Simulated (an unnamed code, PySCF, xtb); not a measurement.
Pulling on the N5–H6 bond in AlH6N (SMILES N.[AlH3]) (multiplicity 1 held, fragments rigid). Energies count from the point at 1.016 Å.
Geometry at that point (charge 0, multiplicity 1):
```xyz
8

Al    -0.6463    -0.1085     0.4767
H      0.0671    -0.8154     1.7178
H     -1.0928     1.4142     0.6527
H     -1.5252    -1.0271    -0.4891
N      1.0080     0.1692    -0.7435
H      0.7469     0.6228    -1.6143
H      1.4448    -0.7187    -0.9734
H      1.7049     0.7502    -0.2863
```

Restricted levels (R-, RO-) in cc, def2 and unpolarised 6-31G sets keep to the state of the molecule at rest. U- levels take the lowest unrestricted solution at each point, which mixes spins at long bonds. Active spaces are followed from a long bond inwards. Curves can end on different states.

Cores are frozen in the correlated methods. Rows in 6-31G* carry no dispersion term and start afresh at each structure (6-31G* with six Cartesian d functions).

The values were computed with the unnamed code (Gaussian basis) for Hartree–Fock, density functionals and correlated methods; PySCF for 6-31G* rows; xtb for the GFN methods.  The GFN methods have no spin term and hold the electronic entropy of 300 K.

```
level                                    energy at R = 3.251 Å (eV)
---------------------------------------  --------------------------
GFN2-xTB                                                      4.906
R-HF/6-31G*                                                   9.228
R-HF/cc-pV(T+d)Z                                              9.117
R-B3LYP/6-31G*                                                6.781
U-MP2/cc-pV(T+d)Z                                             5.481
R-SCS-MP2/cc-pV(T+d)Z                                         6.032
R-CCSD(T)/cc-pV(T+d)Z                                         5.030
CASSCF(2,2)/cc-pV(T+d)Z                                       4.745
FIC-MRCISD+Q on CASSCF(2,2)/cc-pV(T+d)Z                  (withheld)
```

At a bond this long, CCSD(T) on a closed-shell reference can end too high or turn over, which is a failure of the method, so the R-CCSD(T) value is not the bond's true energy.

Task: Fill in the missing entries.

Result: 
- FIC-MRCISD+Q on CASSCF(2,2)/cc-pV(T+d)Z, energy at R = 3.251 Å (eV): 5.336

Doubts at one or more of the structures used: a restricted determinant that unrestricted orbitals would lower (R-HF/6-31G*, R-HF/cc-pV(T+d)Z, R-B3LYP/6-31G*, R-SCS-MP2/cc-pV(T+d)Z, R-CCSD(T)/cc-pV(T+d)Z); a spin-contaminated determinant (U-MP2/cc-pV(T+d)Z); other coupled-cluster roots lie near (R-CCSD(T)/cc-pV(T+d)Z).

The unnamed code is a quantum-chemistry and plane-wave program.
